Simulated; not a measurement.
Problem. Coherent X-ray form factor from a spherical all-electron density. All-electron calculation, scalar-relativistic Kohn-Sham, PBE, spin-polarised, spherical densities, point nucleus. Program: a radial shooting solver on a logarithmic mesh with Libxc functionals.

sin(theta)/lambda (1/angstrom)  f0 (electrons)
0.05                                    95.411
0.1                                     91.645
0.15                                    87.095
0.2                                     82.338
0.25                                    77.598
0.3                                     73.056
0.4                                     65.000
0.5                                     58.395
0.6                                     52.928
0.8                                     44.307
1                                       37.811
1.25                                    31.570
1.5                                     26.549
2                                       19.190

The species is in the configuration that NIST lists as its ground one. Which atom or ion scatters so?

Solution. Neutral berkelium, [Rn] 5f9 7s2. Extrapolating in s^2 from the first two rows gives f0(0) = 96.7, near the electron count 97; among species with that count, the fall with angle is slower the higher Z, and the table is that of Z = 97; from so few rows the species is fixed only to a neighbour or two.

The calculation behind this needed 0.46 s (wall time) on one thread (processor not recorded).
